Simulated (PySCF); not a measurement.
C2H8O2Si.
Z-matrix (Å and degrees, GFN2-xTB geometry), rows numbered from 1:
```
C 
O   1  1.3937
Si  2  1.6253  1  128.51
O   3  1.6109  2  107.24  1  -176.21
C   4  1.3968  3  130.00  2   -53.20
H   1  1.0925  2  110.69  3    62.68
H   1  1.0908  2  108.07  3  -177.72
H   1  1.0928  2  111.08  3   -57.86
H   3  1.4544  2  113.71  1   -66.17
H   3  1.4679  2  108.61  1    61.18
H   5  1.0913  4  107.86  3   171.61
H   5  1.0918  4  110.99  3    51.84
H   5  1.0932  4  110.57  3   -69.10
```

Theory: TDDFT B3LYP/def2-SVPD, vertical, gas phase, core orbitals frozen in the response in PySCF 2.14.0, density-fitted response routines.

Frontier orbitals with the atoms that hold most of them (Löwdin shares over 4%, at most four atoms; ? is withheld):

```
orbital  ε (eV)                             atoms
 HOMO-3   -8.73     O2 54%, C1 16%, H7 8%, Si3 8%
 HOMO-2   -8.62     O4 52%, C5 15%, O2 8%, H11 7%
 HOMO-1   -8.10                                 ?
   HOMO   -7.83                                 ?
   LUMO    0.25    C1 24%, Si3 21%, O2 11%, H8 8%
 LUMO+1    0.45   Si3 29%, C5 19%, O4 10%, H10 9%
 LUMO+2    1.02  Si3 27%, O4 13%, H10 12%, H9 11%
```

Give the leading atoms of the HOMO.

O2 (bonded to C and Si) 30%; Si3 (bonded to 2 O and 2 H) 16%; O4 (bonded to C and Si) 16%; H10 (bonded to Si) 12%. By element: oxygen 46%, silicon 16%, hydrogen 12% or more.

Give the leading atoms of the HOMO-1.

O4 (bonded to C and Si) 43%; O2 (bonded to C and Si) 20%; C5 (bonded to O and 3 H) 11%; H13 (bonded to C) 6%. By element: oxygen 63%, carbon 11% or more, hydrogen 6% or more.

The HOMO–LUMO gap is 8.08 eV. Where does the response calculation put the lowest singlet, and from which orbitals?

S1 is at 7.04 eV (f = 0.0048), 1.04 eV below the gap, made of HOMO→LUMO (87%). 

One configuration dominates each of S1 and S2. Which, and how do the shares of the two leading atoms of either orbital change from the occupied to the empty one?

- S1 (7.04 eV, f 0.0048), HOMO→LUMO (87%): O2 30% → 11%, Si3 16% → 21%, C1 at most 13% → 24%
- S2 (7.26 eV, f 0.022), HOMO→LUMO+1 (87%): O2 30% → at most 10%, Si3 16% → 29%, C5 at most 13% → 19%

One conformer stands for the species.

Cost: the TDDFT B3LYP/def2-SVPD run behind this (13 atoms in its input) needed 17 s of wall time on one thread (processor not recorded).
